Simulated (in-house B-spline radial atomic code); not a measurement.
Orbital energies and mean radii along the 63-electron series, configuration 1s2 2s2 2p6 3s2 3p6 3d10 4s2 4p6 4d10 4f14 5s2 5p1/2(1). The effective charge is n√(-2ε), a non-relativistic measure. Computed with an all-electron radial atomic-structure program (B-spline basis): Dirac-Hartree-Fock, jj configuration that fills j = l - 1/2 first, finite nuclei.

For ions that NIST doesn't list, the configuration is carried over from the isoelectronic series.

```csv
ion,Z,energy of 4p1/2 (Eh),mean radius of 4p1/2 (bohr),energy of 5p1/2 (Eh),mean radius of 5p1/2 (bohr),energy of 4f5/2 (Eh),mean radius of 4f5/2 (bohr),energy of 4d3/2 (Eh),mean radius of 4d3/2 (bohr),effective charge of 4p1/2
Rf41+,104,-127.68,0.25514,-62.916,0.49193,-77.892,0.27176,-97.119,0.28334,63.92
Db42+,105,-132.73,0.25076,-65.645,0.48252,-81.201,0.26738,-100.86,0.27912,65.172
Sg43+,106,-137.91,0.24646,-68.442,0.47337,-84.573,0.26314,-104.68,0.27502,66.432
Bh44+,107,-143.23,0.24225,-71.31,0.46448,-88.008,0.25904,-108.56,0.27102,67.701
Hs45+,108,?,?,?,?,?,?,?,?,?
Mt46+,109,-154.29,0.23406,-77.261,0.4474,-95.07,0.25122,-116.54,0.26334,70.265
Ds47+,110,-160.03,0.23008,-80.349,0.43919,-98.696,0.24748,-120.64,0.25965,71.561
Rg48+,111,-165.93,0.22617,-83.514,0.43117,-102.38,0.24386,-124.81,0.25605,72.867
Cn49+,112,?,?,?,?,?,?,?,?,?
Fl51+,114,?,?,?,?,?,?,?,?,?
Mc52+,115,-191.13,0.21116,-96.986,0.40095,-117.77,0.2304,-142.2,0.24251,78.206
Lv53+,116,-197.86,0.20755,-100.57,0.3938,-121.78,0.22726,-146.72,0.23933,79.571
Ts54+,117,-204.78,0.20399,-104.24,0.3868,-125.85,0.22421,-151.32,0.23622,80.951
Og55+,118,-211.9,0.20047,-108.01,0.37994,-129.98,0.22124,-155.99,0.23319,82.345
```

(1) Fill in the row of Hs45+.

(2) Fill in the row of Cn49+.

(3) Fill in the row of Fl51+.

(4) How does the screening of 4p1/2 change?

Results:

(1) energy of 4p1/2 (Eh): -148.69; mean radius of 4p1/2 (bohr): 0.23812; energy of 5p1/2 (Eh): -74.249; mean radius of 5p1/2 (bohr): 0.45583; energy of 4f5/2 (Eh): -91.507; mean radius of 4f5/2 (bohr): 0.25507; energy of 4d3/2 (Eh): -112.52; mean radius of 4d3/2 (bohr): 0.26713; effective charge of 4p1/2: 68.978.

(2) energy of 4p1/2 (Eh): -171.98; mean radius of 4p1/2 (bohr): 0.22233; energy of 5p1/2 (Eh): -86.758; mean radius of 5p1/2 (bohr): 0.42335; energy of 4f5/2 (Eh): -106.14; mean radius of 4f5/2 (bohr): 0.24035; energy of 4d3/2 (Eh): -129.05; mean radius of 4d3/2 (bohr): 0.25254; effective charge of 4p1/2: 74.185.

(3) energy of 4p1/2 (Eh): -184.57; mean radius of 4p1/2 (bohr): 0.21482; energy of 5p1/2 (Eh): -93.491; mean radius of 5p1/2 (bohr): 0.40825; energy of 4f5/2 (Eh): -113.83; mean radius of 4f5/2 (bohr): 0.23362; energy of 4d3/2 (Eh): -137.74; mean radius of 4d3/2 (bohr): 0.24577; effective charge of 4p1/2: 76.853.

(4) Z less the effective charge goes from 40.08 at Z = 104 to 35.66 at Z = 118.

Timing: 14 timed runs behind this needed 0.59 to 2.1 s of wall time each (median 0.82 s), on one thread (processor not recorded).
